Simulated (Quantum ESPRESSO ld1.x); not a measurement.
Results of a calculation; reference values are marked as such.
Task: The mean radii <r> (bohr) of the occupied orbitals of an atom or ion are listed with their occupations. Code: ld1.x of Quantum ESPRESSO 7.5. Model: Dirac Kohn-Sham, PBEsol, spin-unpolarised, spherical densities, point nucleus.

| orbital | occ. | <r> |
|---|---|---|
| 1s1/2 | 2 | 0.01197 |
| 2s1/2 | 2 | 0.04936 |
| 2p1/2 | 2 | 0.03948 |
| 2p3/2 | 4 | 0.05088 |
| 3s1/2 | 2 | 0.1286 |
| 3p1/2 | 2 | 0.1202 |
| 3p3/2 | 4 | 0.1401 |
| 3d3/2 | 4 | 0.1202 |
| 3d5/2 | 6 | 0.1259 |
| 4s1/2 | 2 | 0.2677 |
| 4p1/2 | 2 | 0.2635 |
| 4p3/2 | 4 | 0.2960 |
| 4d3/2 | 4 | 0.2850 |
| 4d5/2 | 6 | 0.2936 |
| 4f5/2 | 2.14286 | 0.2671 |
| 4f7/2 | 2.85714 | 0.2710 |

Name the element and its charge. Open shells, if any, are shared by 2j + 1.

Result: Z = 100, fermium, charge +49: Fm49+ in [Kr] 4d10 4f5. The 1s radius gives Z: for a bare nucleus <r> = (2 gamma + 1)/(2Z) with gamma = sqrt(1 - (Z/c)^2), 0.01184 bohr for Z = 100, and screening makes it slightly larger (0.01197 here). The occupations add up to 51, and the charge is Z minus that.

Run time: the calculation behind this took 0.78 s of wall time on one thread (processor not recorded).
